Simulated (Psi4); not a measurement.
Input for Psi4:
```
memory 2 GB

molecule {
0 2
O     0.06734955    0.70545160   -0.04079075
O     0.02832837   -0.59600105   -0.02035813
H    -0.76542330   -0.87560443    0.48919096
}

set {
  basis cc-pvdz
  reference uks
}

energy('r2scan')
print_variables()
```

### Question
What nuclear repulsion energy does R2SCAN/cc-pVDZ run with Psi4 1.11 give?

### Answer
32.5822 Eh

### Question
What is the computed total energy (R2SCAN/cc-pVDZ)?

### Answer
-150.8439 Eh

### Question
What is the computed dipole moment (R2SCAN/cc-pVDZ)?

### Answer
2.27 D

### Question
Estimate the <S^2> that R2SCAN/cc-pVDZ returns for this input.

### Answer
0.753

### Question
What number of basis functions does R2SCAN/cc-pVDZ give?

### Answer
33

These values belong to the state on which the SCF converged, which isn't shown to be the lowest.
